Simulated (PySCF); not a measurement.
Someone meant to run PySCF with M06L/def2-SV(P) on GaI$_{2}$, charge +1, singlet, at a GFN2-xTB geometry (such geometries of metal compounds can be far from the true shape) (core potentials on I).

Here is a job for PySCF.
```python
from pyscf import gto, scf, dft

mol = gto.Mole()
mol.atom = '''
Ga    0.00000000    0.00000000    0.00000000
I     0.00000000    0.00000000    0.37566793
I    -0.00000000   -0.00000000   -2.50445284
'''
mol.basis = 'def2-sv(p)'
mol.ecp = {'I': 'def2-sv(p)'}
mol.charge = 1
mol.spin = 0
mol.verbose = 3
mol.build()

mf = dft.RKS(mol)
mf.xc = 'm06l'
mf.kernel()
mf.analyze()
```

What the program printed (banner, timings and long lists left out):

```
converged SCF energy = -2293.46078980974
**** MO energy ****
MO #1   energy= -379.459081322486  occ= 2
MO #2   energy= -55.8533224995869  occ= 2
MO #3   energy= -48.8203422117458  occ= 2
MO #4   energy= -48.8203422116866  occ= 2
MO #5   energy= -47.3876471621971  occ= 2
MO #6   energy= -13.1533696772402  occ= 2
MO #7   energy= -12.1369936994676  occ= 2
MO #8   energy= -12.1369936989388  occ= 2
MO #9   energy= -7.70933271110106  occ= 2
MO #10  energy= -7.6401585903973   occ= 2
MO #11  energy= -7.63474354301791  occ= 2
MO #12  energy= -6.949684308163    occ= 2
MO #13  energy= -6.47872110043792  occ= 2
MO #14  energy= -5.97910237702649  occ= 2
MO #15  energy= -5.9791023763786   occ= 2
MO #16  energy= -5.46865493033453  occ= 2
MO #17  energy= -5.46865492983226  occ= 2
MO #18  energy= -4.9818196540586   occ= 2
MO #19  energy= -4.97759721302421  occ= 2
MO #20  energy= -4.97759721267607  occ= 2
MO #21  energy= -3.72613306209585  occ= 2
MO #22  energy= -3.30698891478207  occ= 2
MO #23  energy= -3.29483214259547  occ= 2
MO #24  energy= -3.02527011857622  occ= 2
MO #25  energy= -2.05496743011298  occ= 2
MO #26  energy= -2.0534094691362   occ= 2
MO #27  energy= -2.05340946884868  occ= 2
MO #28  energy= -2.05000267418514  occ= 2
MO #29  energy= -2.04997895034492  occ= 2
MO #30  energy= -1.3813929058484   occ= 2
MO #31  energy= -1.38139290540459  occ= 2
MO #32  energy= -1.29749365218085  occ= 2
MO #33  energy= -0.875786137408553 occ= 2
MO #34  energy= -0.875786136831778 occ= 2
MO #35  energy= -0.858998994195522 occ= 2
MO #36  energy= -0.733272233266177 occ= 2
MO #37  energy= -0.468020232412691 occ= 2
MO #38  energy= -0.438272023484781 occ= 2
MO #39  energy= -0.438272023387804 occ= 2
MO #40  energy= -0.43430169580318  occ= 2
MO #41  energy= -0.417038223089884 occ= 0
MO #42  energy= -0.230682064806958 occ= 0
MO #43  energy= -0.230682064456335 occ= 0
MO #44  energy= -0.182012441598146 occ= 0
MO #45  energy= -0.17141604818633  occ= 0
MO #46  energy= -0.110642680115061 occ= 0
MO #47  energy= -0.110642679871242 occ= 0
MO #48  energy= -0.0654609382906406 occ= 0

WARN: System has nonzero charge 1; the dipole moment is origin-dependent.
Location of origin: [0. 0. 0.]

Dipole moment(X, Y, Z, Debye):  0.00000, -0.00000, -0.09031
```

Task: What went wrong, and how is it mended?

Result: Atom 2 was placed far too close to atom 1. The run ends without an error, but with the wrong result: -2293.46079 Eh against -2520.10108 Eh for the correct input (226.64 Eh). Signs: nuclear repulsion 1370.28 Eh in place of 393.54 Eh; electrons on the grid 80.001 in place of 80.000. Mend: move it back to a bonding distance.
```diff
 mol.atom = '''
-Ga    0.00000000    0.00000000    0.00000000
-I     0.00000000    0.00000000    0.37566793
-I    -0.00000000   -0.00000000   -2.50445284
+    Ga    0.000000    0.000000    0.000000
+    I     0.000000    0.000000    2.504453
+    I    -0.000000   -0.000000   -2.504453
 '''
```
